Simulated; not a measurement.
Computed with an electronic-structure code on PBE0-D4/def2-TZVP structures; ΔE is electronic, products minus reactants. CCSD(T)/CBS is the MP2 limit (def2-TZVPP, def2-QZVPP) plus CCSD(T) − MP2 in def2-TZVPP, frozen cores. This one scheme is used for every species. Functionals use def2-TZVPP. One conformer a species, not always the lowest.

Consider the redistribution: `[SiH3]C#C[SiH2]Cl` + `BN[SiH2]C` → `BN[SiH2][SiH3]` + `CC#C[SiH2]Cl`.

Q: Is it downhill or uphill in electronic energy at CCSD(T)/CBS, and by how much? (An estimate is asked.)

A: Computed: Uphill: ΔE = +59.0 kJ/mol.

Q: What do these levels give: ωB97M-V, MP2/def2-TZVPP, CCSD(T)/def2-TZVPP, MP2/def2-QZVPP, HF/CBS(def2), CCSD/CBS(def2)? (Best estimate.)

A: Computed: ωB97M-V 58.9, MP2/def2-TZVPP 65.3, CCSD(T)/def2-TZVPP 57.8, MP2/def2-QZVPP 66.3, HF/CBS(def2) 61.7, CCSD/CBS(def2) 59.0 kJ/mol.

Largest T1 diagnostic among the species: 0.013.

From PBE to PBE0 (25 % exact exchange), in def2-TZVPP and without D4, ΔE moves by +3.6 kJ/mol.

Wall times of runs on species here: PBE0-D4/def2-TZVP vibrational analysis (3 runs), 2 to 5.9 min each. They ran on 2 to 4 threads of Arm Neoverse V2 (where recorded). Some shared hosts; development build.
